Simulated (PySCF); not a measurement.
Isomers of C6H14OP2, mass 164.052 u with the commonest isotopes. Level of theory: PBE0/pcSseg-1 in PySCF (dipole) on a GFN2-xTB geometry, gas phase. One conformer each, none proved a minimum here; rigid rotors.

Question: Order these by rotational constant B, largest first.
A. `[CH3:1][O:2][CH2:3][P:4]([CH2:5][PH2:6])[CH:7]1[CH2:8][CH2:9]1` with C1–O2–C3–P4 180°, O2–C3–P4–C5 48°, C3–P4–C5–P6 -179°, P4–C5–P6–H -42° and 50°, C3–P4–C7–C8 -157°
B. `[PH2:1][CH2:2][CH2:3][P:4]1[CH2:5][CH2:6][O:7][CH2:8][CH2:9]1` with H–P1–C2–C3 -168° and -75°, P1–C2–C3–P4 180°, C2–C3–P4–C5 78°, C3–P4–C5–C6 155°, P4–C5–C6–O7 -65°, C5–C6–O7–C8 66°, C6–O7–C8–C9 -66°
C. `[CH3:1][P:2]1[CH2:3][CH2:4][P:5]([CH3:6])(=[O:7])[CH2:8][CH2:9]1` with C1–P2–C3–C4 168°, P2–C3–C4–P5 -71°, C3–C4–P5–C6 173°, C4–P5–C8–C9 -62°

Answer: A (824.4 MHz), C (785.1 MHz), B (469.3 MHz).

Question: Order these by rotational constant C, smallest first.
A. `[PH2:1][CH2:2][CH2:3][P:4]1[CH2:5][CH2:6][O:7][CH2:8][CH2:9]1` with H–P1–C2–C3 -168° and -75°, P1–C2–C3–P4 180°, C2–C3–P4–C5 78°, C3–P4–C5–C6 155°, P4–C5–C6–O7 -65°, C5–C6–O7–C8 66°, C6–O7–C8–C9 -66°
B. `[CH3:1][O:2][CH2:3][P:4]([CH2:5][PH2:6])[CH:7]1[CH2:8][CH2:9]1` with C1–O2–C3–P4 180°, O2–C3–P4–C5 48°, C3–P4–C5–P6 -179°, P4–C5–P6–H -42° and 50°, C3–P4–C7–C8 -157°
C. `[CH3:1][P:2]1[CH2:3][CH2:4][P:5]([CH3:6])(=[O:7])[CH2:8][CH2:9]1` with C1–P2–C3–C4 168°, P2–C3–C4–P5 -71°, C3–C4–P5–C6 173°, C4–P5–C8–C9 -62°

Answer: A (440.5 MHz), B (573.2 MHz), C (734.1 MHz).

Question: Order these by radius of gyration √(Σ m r²/M), largest first.
A. `[CH3:1][P:2]1[CH2:3][CH2:4][P:5]([CH3:6])(=[O:7])[CH2:8][CH2:9]1` with C1–P2–C3–C4 168°, P2–C3–C4–P5 -71°, C3–C4–P5–C6 173°, C4–P5–C8–C9 -62°
B. `[CH3:1][O:2][CH2:3][P:4]([CH2:5][PH2:6])[CH:7]1[CH2:8][CH2:9]1` with C1–O2–C3–P4 180°, O2–C3–P4–C5 48°, C3–P4–C5–P6 -179°, P4–C5–P6–H -42° and 50°, C3–P4–C7–C8 -157°
C. `[PH2:1][CH2:2][CH2:3][P:4]1[CH2:5][CH2:6][O:7][CH2:8][CH2:9]1` with H–P1–C2–C3 -168° and -75°, P1–C2–C3–P4 180°, C2–C3–P4–C5 78°, C3–P4–C5–C6 155°, P4–C5–C6–O7 -65°, C5–C6–O7–C8 66°, C6–O7–C8–C9 -66°

Answer: C (2.698 Å), B (2.403 Å), A (2.172 Å).

```tsv
SMILES	point group	Ia (u·Å²)	Ib (u·Å²)	Ic (u·Å²)	κ	μa (D)	μb (D)	μc (D)
PCCP1CCOCC1	C1	163.61	1076.81	1147.39	-0.98	0.32	0.20	0.86
CP1CCP(C)(=O)CC1	Cs	215.30	643.74	688.45	-0.94	0.47	0.00	2.53
COCP(CP)C1CC1	C1	399.24	613.00	881.74	-0.27	2.54	0.47	0.03
```

Cost: 3 timed runs behind this (PBE0/pcSseg-1 NMR shielding; inputs of 23 atoms) needed 47 to 66 s of wall time each, on one thread of Arm Neoverse V1 or Arm Neoverse V2 (where recorded). Some hosts were shared, so the times are rough.
